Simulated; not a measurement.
Consider the formal exchange of groups at a Ga–Cl bond: `[OH][Ga]([SH])[Cl]` + `CCC` → `C[CH](C)[Ga]([OH])[SH]` + HCl.

Gas-phase electronic energies from the program, PBE0-D4/def2-TZVP geometries. CCSD(T)/CBS is the MP2 limit (def2-TZVPP, def2-QZVPP) plus CCSD(T) − MP2 in def2-TZVPP, frozen cores. This one scheme is used for every species. For Ga outer-core shells are correlated without core-valence functions, which leaves a few kJ/mol of doubt a bond. Scalar relativity is left out up to krypton. Each species was taken in one conformer, which may not be the lowest.

`[OH][Ga]([SH])[Cl]`:

Cartesian coordinates in Å:
```
O 1.481 -0.428 -1.018
Ga 0.093 -0.037 0.009
S -1.711 0.786 -0.884
Cl 0.241 -0.392 2.113
H 2.225 -0.785 -0.527
H -2.329 0.856 0.307
```

`CCC`:

Z-matrix (Å, degrees):
```
C
C 1 1.519
H 1 1.094 2 111.1
H 1 1.094 2 111.1 3 119.5
H 1 1.093 2 111.7 3 -120.3
C 2 1.519 1 112.7 3 -59.7
H 2 1.095 1 109.5 3 178.2
H 2 1.095 1 109.5 3 62.4
H 6 1.094 2 111.0 1 59.7
H 6 1.093 2 111.7 1 -180.0
H 6 1.094 2 111.1 1 -59.7
```

`C[CH](C)[Ga]([OH])[SH]`:

Cartesian coordinates in Å:
```
C 0.678 1.648 -0.204
C 0.417 0.313 0.485
C -0.696 0.412 1.522
Ga 0.074 -1.121 -0.834
O -0.959 -2.557 -0.537
S 0.919 -1.150 -2.866
H 1.496 1.588 -0.926
H 0.941 2.418 0.531
H -0.206 2.004 -0.741
H 1.338 0.003 0.994
H -0.461 1.177 2.271
H -0.850 -0.529 2.058
H -1.651 0.693 1.067
H -1.367 -2.576 0.331
H 0.327 -2.323 -3.150
```

HCl:

```xyz
2

Cl    0.122   -0.449    0.438
H    -0.122    0.449   -0.438
```

```tsv
species	HF/CBS(def2) energy (Eh)
`[OH][Ga]([SH])[Cl]`	-2856.58389
`CCC`	-118.31736
`C[CH](C)[Ga]([OH])[SH]`	-2514.72135
HCl	-460.11403
```

**Question.** Work out ΔE.

**Answer.** ΔE = (-2514.72135) + (-460.11403) − (-2856.58389) − (-118.31736) = 0.06587 Eh = +172.9 kJ/mol. CCSD(T)/CBS gives +128.6 kJ/mol.

Largest T1 diagnostic among the species: 0.013.

The D4 term adds −10.3 kJ/mol with B3LYP and −6.1 kJ/mol with PBE0; it sums over pairs of atoms, weighted by their polarisabilities, and B3LYP, whose exchange is more repulsive, gets the larger term. From PBE to PBE0 (25 % exact exchange), in def2-TZVPP and without D4, ΔE moves by +6.8 kJ/mol.

B3LYP here is the variant with VWN-RPA as its local correlation; programs differ in this.

Wall times of runs on species here (2 to 15 atoms): PBE0-D4/def2-TZVPP single point (4 runs), 0.2 to 9.5 s each on 2 threads, plus one NVIDIA H100 GPU for one of the runs; CCSD(T)/def2-TZVPP single point (4 runs), 0.25 to 55 s each on 2 threads, plus one NVIDIA H100 GPU for 2 of the runs; MP2/def2-QZVPP single point (2 runs), 14 to 22 s each on 2 threads, plus one NVIDIA H100 GPU for one of the runs; PBE0-D4/def2-TZVP vibrational analysis (2 runs), 1.5 s to 1.7 min each on 2 threads. The processor was AMD EPYC 7R13 (where recorded). Some hosts and some GPUs were shared, and the program was a development build.
